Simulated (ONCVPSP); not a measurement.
# Plane-wave convergence, ONCV potential for potassium (K)

- Element: K
- Generator: ONCVPSP 4.0.1
- Type: optimised norm-conserving Vanderbilt (ONCV)
- Functional: LDA (Perdew-Wang 92)
- Relativity: scalar-relativistic
- Frozen core: [Ne]
- Valence charge: 9
- Reference configuration: 3s2 3p6 4s1
- Partial waves: 3s+4s: rc 1.95 bohr, ncon 3, nbas 6, qcut 5.9 1/bohr, 3 projectors, debl 1.5 Ha; 3p: rc 1.75 bohr, ncon 4, nbas 8, qcut 8.3 1/bohr, 2 projectors, debl 3.7 Ha; d scattering state at 0.2 Ha: rc 1.90 bohr, ncon 4, nbas 8, qcut 5.7 1/bohr, 2 projectors, debl 3.8 Ha
- Local potential: polynomial inside 1.30 bohr (lpopt 5, dvloc0 0 Ha)
- Core correction: Teter function, fcfact 2, rcfact 1.25

Q: For each optimised wave give the share of its norm inside rc, the residual kinetic energy above qcut (Ha) and the cutoffs (Ha) for errors of 10, 1, 0.1 and 0.01 mHa per electron.

A:

```json
{"wave": "3s", "norm inside rc": "0.909", "residual KE": "2.5e-06", "10 mHa": "4.1", "1 mHa": "10.7", "0.1 mHa": "13.5", "0.01 mHa": "16.0"}
{"wave": "4s", "norm inside rc": "0.029", "residual KE": "6.7e-07", "10 mHa": "2.2", "1 mHa": "6.8", "0.1 mHa": "11.8", "0.01 mHa": "14.7"}
{"wave": "s projector 3", "norm inside rc": "0.136", "residual KE": "2.3e-05", "10 mHa": "7.2", "1 mHa": "12.6", "0.1 mHa": "15.8", "0.01 mHa": "19.9"}
{"wave": "3p", "norm inside rc": "0.745", "residual KE": "1.1e-08", "10 mHa": "8.9", "1 mHa": "12.0", "0.1 mHa": "14.5", "0.01 mHa": "20.4"}
{"wave": "p projector 2", "norm inside rc": "0.093", "residual KE": "3.6e-07", "10 mHa": "9.7", "1 mHa": "13.0", "0.1 mHa": "17.4", "0.01 mHa": "27.6"}
{"wave": "d projector 1", "norm inside rc": "0.208", "residual KE": "6.3e-04", "10 mHa": "11.6", "1 mHa": "15.6", "0.1 mHa": "51.6", "0.01 mHa": "66.6"}
{"wave": "d projector 2", "norm inside rc": "0.162", "residual KE": "5.6e-02", "10 mHa": "30.4", "1 mHa": "78.5", "0.1 mHa": "89.0", "0.01 mHa": "116.4"}
```

The occupied waves need 12 Ha and 14 Ha for 1 and 0.1 mHa. The cutoffs count occupied waves only; projector 2 of the d channel, the hardest unoccupied one, needs 79 Ha at the loose tolerance.

Timing: the ONCVPSP run behind this took 5.7 s (wall time) on one thread (processor not recorded).
